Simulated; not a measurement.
Results of a calculation; reference values are marked as such.
Fractional charge and spin in the 6s shell of protactinium: the spin-up occupation runs from 0 to 1 and the spin-down occupation from 0 to 1; the fullest corner is Pa3+, [Xe] 4f14 5d10 5f(up 1, down 1) 6p6 6s(up 1, down 1). Code: a radial shooting solver on a logarithmic mesh with Libxc functionals. Model: scalar-relativistic Kohn-Sham, PBEsol, spin-polarised, spherical densities, point nucleus. Energy (eV) above the fullest corner. The planes named below are the two flat planes that join the four corners, with an edge along up + down = one added electron.

| down \ up | 0 | 0.5 | 1 |
|---|---|---|---|
| 0 | 162.647 | 116.794 | 74.312 |
| 0.5 | 116.794 | 74.522 | 35.548 |
| 1 | 74.312 | 35.548 | 0.000 |

Corners above the fullest one (they belong to Pa4+ and the next ion): (up 1, down 0) 74.312 eV, (up 0, down 1) 74.312 eV, (up 0, down 0) 162.65 eV. With half an added electron in each spin the energy lies 0.209 eV from the planes, and with half an added electron in spin up alone -1.685 eV. The planes are only a guide here: the flat-plane condition holds for ground states with one frontier orbital, while this shell lies below other occupied shells, so the corners above the fullest one are inner-hole states and not the ground states of those ions.

Run times: 6 timed runs behind this took 0.28 to 2.6 s of wall time each (median 0.3 s), on one thread (processor not recorded).
